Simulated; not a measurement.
Reactions of `C[Si](N)(N)Cl`.

Computed with an electronic-structure code on PBE0-D4/def2-TZVP structures; ΔE is electronic, products minus reactants. CCSD(T)/CBS is the MP2 limit (def2-TZVPP, def2-QZVPP) plus CCSD(T) − MP2 in def2-TZVPP, frozen cores. This one scheme is used for every species. Functionals use def2-TZVPP. No spin–orbit coupling; open shells (•) take unrestricted orbitals. One conformer a species, not always the lowest.

| reaction | B2PLYP (eV) | ωB97X-V (eV) | PBE-D4 (eV) |
| --- | --- | --- | --- |
| `C[Si](N)(N)Cl` + H₂S → `C[Si](N)(N)S` + HCl | 0.54 | 0.53 | 0.46 |
| `C[Si](N)(N)Cl` + H₂S → `C[Si](N)(S)Cl` + NH₃ | 0.04 | 0.02 | -0.09 |
| `C[Si](N)(N)Cl` + `[F][Al]([F])[Cl]` → `C[Si](N)(Cl)Cl` + `[NH2][Al]([F])[F]` | 0.22 | 0.22 | 0.18 |
| `C[Si](N)(N)Cl` → `C[Si]Cl` + `NN` | 5.12 | 5.23 | 4.93 |
| `C[Si](N)(N)Cl` + H₂ → `C[SiH](N)Cl` + NH₃ | 0.45 | 0.48 | 0.46 |
| `C[Si](N)(N)Cl` + `O=COCS` → `C[Si](N)(S)Cl` + `NCOC=O` | -0.06 | -0.09 | -0.16 |
| `C[Si](N)(N)Cl` + `CCN` → `C[Si](C)(N)Cl` + `NCN` | 0.83 | 0.80 | 0.73 |
| `C[Si](N)(N)Cl` → `[CH3]`• + `N[Si](N)Cl`• | 4.05 | 4.30 | 4.04 |
| `C[Si](N)(N)Cl` + methacrylic acid → methyl methacrylate + `N[SiH](N)Cl` | 0.90 | 0.91 | 0.95 |
| `C[Si](N)(N)Cl` + `O[SiH](O)O[SiH](O)F` → `N[Si](N)(O)Cl` + `C[Si@H](O)O[Si@@H](O)F` | -0.01 | -0.03 | -0.04 |

Q: Give the CCSD(T)/CBS values in the same order. (An estimate is asked.)

A: Computed: 0.50, 0.01, 0.24, 5.26, 0.50, -0.05, 0.85, 4.27, 0.95, -0.01 eV.

Largest T1 diagnostic: 0.015, for `O=COCS`.

Wall times of runs on species here (2 to 15 atoms): PBE-D4/def2-TZVPP single point (26 runs), 0.1 to 9.5 s each on 2 to 4 threads, plus one NVIDIA H100 GPU for 3 of the runs; PBE0-D4/def2-TZVP vibrational analysis (22 runs), 0.15 s to 4.3 min each on 2 to 4 threads, plus one NVIDIA H100 GPU for one of the runs. They ran on various AMD EPYC, Arm Neoverse and Intel Xeon processors (where recorded). Some hosts and some GPUs were shared, so the times are rough. The program was a development build.
